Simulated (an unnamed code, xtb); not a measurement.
**Relative energy of two isomers of C2H6B2**

We compare I, `B/C=C/B`, a singlet, with II, `BC(B)=C`, a singlet. Both are isolated molecules in the gas phase, relaxed with r2SCAN-D4/def2-SVP; the shapes shown needn't be the lowest conformers.

I (Å):

```xyz
10

C     1.0570    1.5212   -0.9058
C     1.0652    2.6359   -1.6949
B     0.0155    1.3421    0.2281
B     1.8386    2.6687   -3.0376
H    -0.4697    2.3235    0.7421
H    -0.3439    0.2443    0.5831
H     1.7314    0.7003   -1.1963
H     0.3902    3.4564   -1.4047
H     1.4741    3.3662   -3.9547
H     2.8047    1.9549   -3.1791
```

II (Å):

```yaml
atoms:
  - { symbol: C, position_ang: [0.9604, 2.0228, -1.4031] }
  - { symbol: C, position_ang: [1.3327, 2.9578, -2.3251] }
  - { symbol: B, position_ang: [-0.5264, 2.0141, -0.9402] }
  - { symbol: B, position_ang: [2.0517, 1.0378, -0.8893] }
  - { symbol: H, position_ang: [-1.3004, 2.8275, -1.3973] }
  - { symbol: H, position_ang: [-0.9286, 1.2109, -0.1317] }
  - { symbol: H, position_ang: [1.7933, 0.1810, -0.0772] }
  - { symbol: H, position_ang: [3.1852, 1.1281, -1.3096] }
  - { symbol: H, position_ang: [2.3635, 3.0260, -2.7016] }
  - { symbol: H, position_ang: [0.6192, 3.6868, -2.7358] }
```

Problem. Estimate E(II) − E(I) at the level CCSD(T)/def2-TZVP.

Solution. Too close to call at this level: CCSD(T)/def2-TZVP gives E(II) − E(I) = −0.95 kcal/mol.

The same difference at several levels:

```csv
level,geometry,E(II) − E(I) (kcal/mol),departure from the last row (kcal/mol),"job, with rough time for the two"
GFN2-xTB,GFN2-xTB,+2.84,+3.79,optimisation
HF/STO-3G,GFN2-xTB,+0.37,+1.32,"single point, 0.2 s"
r2SCAN-D4/def2-SVP//GFN2-xTB,GFN2-xTB,−0.08,+0.87,"single point, 3 s"
r2SCAN-D4/def2-SVP,r2SCAN-D4/def2-SVP,+0.09,+1.04,"optimisation, 34 s"
HF/def2-TZVP,r2SCAN-D4/def2-SVP,−1.54,−0.59,part of the CCSD(T) run
MP2/def2-TZVP,r2SCAN-D4/def2-SVP,−1.27,−0.32,part of the CCSD(T) run
CCSD(T)/def2-TZVP,r2SCAN-D4/def2-SVP,−0.95,,"single point, 41 s"
```

As drawn, both hold the same kinds of bond in the same numbers.

The largest departure from CCSD(T)/def2-TZVP is that of GFN2-xTB, 3.79 kcal/mol.

With harmonic frequencies from r2SCAN-D4/def2-SVP (ideal gas, rigid rotor, one conformer each, 298.15 K, 1 atm): on the last row, ΔE + ΔZPE = −0.83, ΔH = −0.91, ΔG = −0.78 kcal/mol.

The correlated steps freeze 4 core orbitals. Mirror images aren't counted in ΔG. Programs: unnamed code, xtb 6.7.1; the last row on 2 threads of Arm Neoverse V1 on a shared host.
